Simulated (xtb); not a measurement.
xtb input:

```bash
xtb mol.xyz --gfnff --opt tight --chrg 0 --uhf 0
```
mol.xyz:
```
6

F      1.62366939    -0.70877126     0.00655208
C      0.62960353     0.19732856    -0.01250073
C     -0.62960353    -0.19732856     0.01250073
F     -1.62366939     0.70877126    -0.00655208
H      0.96175387     1.22502656    -0.04851780
H     -0.96175387    -1.22502656     0.04851780
```

**Question.** What final total energy does it print?

**Answer.** -0.86056 Eh (GFN-FF).
